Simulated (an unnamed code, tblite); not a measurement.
Cost and result up the ladder for SiC3 (the lowest singlet isomer of a short search) (4 atoms). The state is a singlet with charge 0. Geometry: PBE-D4/def2-TZVP.

```xyz
4

Si   -0.869    1.024    0.838
C    -0.116   -0.617    0.415
C     0.243    0.467   -0.537
C     0.742   -0.874   -0.716
```

The unnamed code on 4 threads of Arm Neoverse V2 on a shared host; xTB runs through tblite. Times are rough, summed over both states, and most runs start from the orbitals of an earlier one. RPA@PBE/def2-TZVP serves as the yardstick here, not as an exact answer. The other state is a triplet at its own geometry.

The xTB rows come from tblite. B3LYP takes the VWN-RPA correlation. Correlated methods freeze 8 core orbitals. The structure comes from a short search, and lower isomers may exist.

Run but left out: HF/def2-TZVP, HF/def2-TZVPP (singlet: restricted singlet, unstable towards broken spin symmetry).

Correlated methods converge slowly with the basis.

xTB has no spin-polarisation term.

```json
{"level": "GFN1-xTB", "functions": "21", "wall time": "–", "triplet − singlet (eV)": "1.88", "difference from RPA@PBE/def2-TZVP (eV)": "0.88", "remarks": "–"}
{"level": "GFN2-xTB", "functions": "21", "wall time": "–", "triplet − singlet (eV)": "1.56", "difference from RPA@PBE/def2-TZVP (eV)": "0.56", "remarks": "–"}
{"level": "MP2/def2-TZVP", "functions": "130", "wall time": "1.4 s", "triplet − singlet (eV)": "1.26", "difference from RPA@PBE/def2-TZVP (eV)": "0.26", "remarks": "restricted SCF unstable (singlet)"}
{"level": "PBE-D4/def2-TZVP (with forces)", "functions": "130", "wall time": "1.8 s", "triplet − singlet (eV)": "0.62", "difference from RPA@PBE/def2-TZVP (eV)": "-0.38", "remarks": "–"}
{"level": "PBE0-D4/def2-TZVP", "functions": "130", "wall time": "1.9 s", "triplet − singlet (eV)": "0.71", "difference from RPA@PBE/def2-TZVP (eV)": "-0.30", "remarks": "–"}
{"level": "B3LYP-D4/def2-TZVP", "functions": "130", "wall time": "2 s", "triplet − singlet (eV)": "0.81", "difference from RPA@PBE/def2-TZVP (eV)": "-0.20", "remarks": "–"}
{"level": "BHLYP-D4/def2-TZVP", "functions": "130", "wall time": "2.2 s", "triplet − singlet (eV)": "0.87", "difference from RPA@PBE/def2-TZVP (eV)": "-0.13", "remarks": "–"}
{"level": "RPA@PBE/def2-TZVP", "functions": "130", "wall time": "2.6 s", "triplet − singlet (eV)": "1.00", "difference from RPA@PBE/def2-TZVP (eV)": "0.00", "remarks": "–"}
{"level": "r2SCAN-D4/def2-TZVP", "functions": "130", "wall time": "3.8 s", "triplet − singlet (eV)": "0.53", "difference from RPA@PBE/def2-TZVP (eV)": "-0.47", "remarks": "–"}
{"level": "r2SCANh-D4/def2-TZVP", "functions": "130", "wall time": "4.1 s", "triplet − singlet (eV)": "0.56", "difference from RPA@PBE/def2-TZVP (eV)": "-0.45", "remarks": "–"}
{"level": "r2SCAN0-D4/def2-TZVP", "functions": "130", "wall time": "4.1 s", "triplet − singlet (eV)": "0.58", "difference from RPA@PBE/def2-TZVP (eV)": "-0.42", "remarks": "–"}
{"level": "CCSD(T)/def2-TZVPP", "functions": "135", "wall time": "10 s", "triplet − singlet (eV)": "1.01", "difference from RPA@PBE/def2-TZVP (eV)": "0.00", "remarks": "restricted SCF unstable (singlet)"}
```
